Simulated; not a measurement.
`C[SiH2][O][ZnH]` + `[NH2][Sn][OH]` → `C[O][Sn][NH2]` + `[SiH3][O][ZnH]`  (substitution at a C–Si bond)

Program: an electronic-structure code. Geometries: PBE0-D4/def2-TZVP. ΔE: electronic, gas phase. CCSD(T)/CBS adds triple-zeta CCSD(T) − MP2 to the extrapolated MP2 energy (def2 sets, frozen cores). DFT in def2-TZVPP. HSE06 is defined as in plane-wave codes. Elements past krypton have def2 core potentials. For Sn outer-core shells are correlated without core-valence functions, which leaves a few kJ/mol of doubt a bond. Scalar relativity is left out up to krypton. Each species was taken in one conformer, which may not be the lowest.

Question: Is it downhill or uphill in electronic energy at CCSD(T)/CBS, and by how much? (Estimate.)

Answer: Computed: Uphill: ΔE = +103.2 kJ/mol.

Question: What do these levels give: revPBE-D4, HSE06-D4, r2SCAN0, HSE06, BHLYP, MP2/def2-QZVPP? (Best estimate.)

Answer: the program gave: revPBE-D4 97.4, HSE06-D4 101.9, r2SCAN0 104.6, HSE06 102.8, BHLYP 96.8, MP2/def2-QZVPP 107.9 kJ/mol.

Largest T1 diagnostic among the species: 0.017.

In def2-TZVPP, CCSD(T) changes the Hartree–Fock value by +8.7 kJ/mol (the triples alone add −0.1 kJ/mol) and MP2 by +15.0 kJ/mol. Leaving LDA and LC-ωPBE aside and taking each functional with its dispersion term where it has one, the values, not all of them listed here, spread over 12.4 kJ/mol, from BLYP-D4 to PBE-QIDH. At CCSD(T), def2-SVP lies −26.6 kJ/mol from the extrapolated value and def2-TZVPP −3.9 kJ/mol.

Wall times of runs on species here (6 to 10 atoms): LC-wPBE/def2-TZVPP single point (3 runs), 1 to 3.7 s each on 2 to 4 threads; PBE0-D4/def2-TZVP vibrational analysis (4 runs), 26 s to 2.9 min each on 2 to 4 threads, plus one NVIDIA H100 GPU for one of the runs. They ran on AMD EPYC 7R13 or Arm Neoverse V2 (where recorded). Some hosts and some GPUs were shared, so the times are rough. The program was a development build.
